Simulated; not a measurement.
`CCCCCCCCCCCCCC` with charge -1. Charge -1, multiplicity 2. Geometry PBE-D4/def2-SVP, that of the neutral singlet; atoms count from 1.

Cartesian coordinates in Å:
```
C 4.9396 -5.0116 0.7460
C 4.2409 -4.3275 -0.4293
C 3.1843 -3.3039 -0.0022
C 2.4757 -2.6247 -1.1790
C 1.4672 -1.5372 -0.7854
C 0.2592 -2.0465 0.0116
C -0.8293 -0.9942 0.2615
C -0.3877 0.1846 1.1384
C -1.5165 1.1499 1.5233
C -2.1576 1.8945 0.3471
C -3.2166 2.9131 0.7806
C -3.9576 3.6020 -0.3750
C -3.0774 4.3987 -1.3513
C -2.2782 5.5311 -0.7029
H 4.2133 -5.5560 1.3857
H 5.6987 -5.7447 0.4053
H 5.4564 -4.2725 1.3938
H 4.9965 -3.8240 -1.0734
H 3.7621 -5.0948 -1.0783
H 2.4379 -3.8080 0.6513
H 3.6624 -2.5255 0.6365
H 1.9597 -3.4000 -1.7908
H 3.2444 -2.1787 -1.8487
H 1.0979 -1.0361 -1.7082
H 1.9964 -0.7479 -0.2063
H 0.5975 -2.4544 0.9902
H -0.1889 -2.9067 -0.5345
H -1.7037 -1.4866 0.7433
H -1.1984 -0.6178 -0.7187
H 0.0764 -0.2175 2.0668
H 0.4162 0.7574 0.6243
H -1.1209 1.8985 2.2454
H -2.3065 0.5907 2.0755
H -2.6225 1.1677 -0.3561
H -1.3560 2.4029 -0.2350
H -2.7415 3.6771 1.4363
H -3.9647 2.4006 1.4253
H -4.7274 4.2836 0.0514
H -4.5207 2.8329 -0.9494
H -2.3816 3.7082 -1.8772
H -3.7298 4.8191 -2.1472
H -2.9439 6.2354 -0.1600
H -1.7192 6.1180 -1.4598
H -1.5362 5.1506 0.0291
```

Single mean-field runs in def2-TZVP are fitted with def2-universal-jkfit. The highest occupied level of the charge -1 doublet lies above zero (up to 2.96 eV). By energy differences it is unbound by 1.99 eV (vertical, against the charge 0 singlet, at PBE0-D4/def2-TZVP) and held by the finite basis.

Estimate the Mulliken populations of the heavy atoms from the PBE0/def2-TZVP orbitals of the program.


```tsv
atom	charge (e)	spin (α − β)
C1	-0.11	-0.24
C2	-0.02	-0.11
C3	-0.10	-0.14
C4	-0.09	-0.04
C5	-0.15	-0.04
C6	-0.11	-0.07
C7	-0.12	-0.07
C8	-0.12	-0.07
C9	-0.03	-0.09
C10	-0.11	-0.17
C11	-0.07	-0.09
C12	-0.05	-0.08
C13	-0.09	-0.08
C14	0.00	-0.38
```
Mulliken values depend strongly on the basis.

Where does the spin sit?

Summed by element: C -1.65, H 2.65, of 1 unpaired in all. Largest on single atoms: C14 -0.38, C1 -0.24, H44 0.20.

And the Mayer bond orders between heavy atoms (over 0.3)?

C1–C2 1.08 (1.53 Å); C2–C3 1.06 (1.53 Å); C3–C4 1.03 (1.53 Å); C4–C5 1.02 (1.53 Å); C5–C6 1.02 (1.53 Å); C6–C7 1.03 (1.53 Å); C7–C8 1.03 (1.53 Å); C8–C9 1.03 (1.53 Å); C9–C10 1.05 (1.53 Å); C10–C11 1.05 (1.53 Å); C11–C12 1.03 (1.54 Å); C12–C13 1.03 (1.54 Å); C13–C14 1.08 (1.53 Å).
